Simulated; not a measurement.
The seaborgium ion Sg+, configuration [Rn] 5f14 6d4 7s1 (not the ground configuration). Calculated with a radial shooting solver on a logarithmic mesh with Libxc functionals: scalar-relativistic Kohn-Sham, PBE, spin-polarised, spherical densities, finite nucleus; open shells are filled with parallel spins first (spin-orbit coupling, left out, can overturn this in heavy ions); Fermi nuclear charge, rms radius 5.97 fm (estimated from 0.836 A^(1/3) + 0.57 fm).

Unscreened Slater integrals over Kohn-Sham orbitals (hartree). They are taken over the spin-up orbitals.

F0(6d,6d): 0.41352
F2(6d,6d): 0.21624
F4(6d,6d): 0.14260
F0(6d,7s): 0.35545
G2(6d,7s): 0.14025
F0(6d,5f): 0.52522
F2(6d,5f): 0.14611
F4(6d,5f): 0.071459
G1(6d,5f): 0.059358
G3(6d,5f): 0.048621
G5(6d,5f): 0.037828
F0(6d,6p): 0.49066
F2(6d,6p): 0.22674
G1(6d,6p): 0.24486
G3(6d,6p): 0.15275
F0(7s,7s): 0.32351
F0(7s,5f): 0.41161
G3(7s,5f): 0.019041
F0(7s,6p): 0.39311
G1(7s,6p): 0.045599
F0(5f,5f): 1.0470
F2(5f,5f): 0.52594
F4(5f,5f): 0.34692
F6(5f,5f): 0.25625
F0(5f,6p): 0.76165
F2(5f,6p): 0.31343
G2(5f,6p): 0.17317
G4(5f,6p): 0.13255
F0(6p,6p): 0.65322
F2(6p,6p): 0.35705

Derived for the open shells (J is the average intra-shell exchange parameter used in DFT+U). 6d: Racah B = F2/49 - 5 F4/441 = 0.002796 hartree, C = 35 F4/441 = 0.01132 hartree, C/B = 4.05, F4/F2 = 0.659, J = (F2 + F4)/14 = 0.02563 hartree.

The run behind this took 0.42 s of wall time on one thread (processor not recorded).
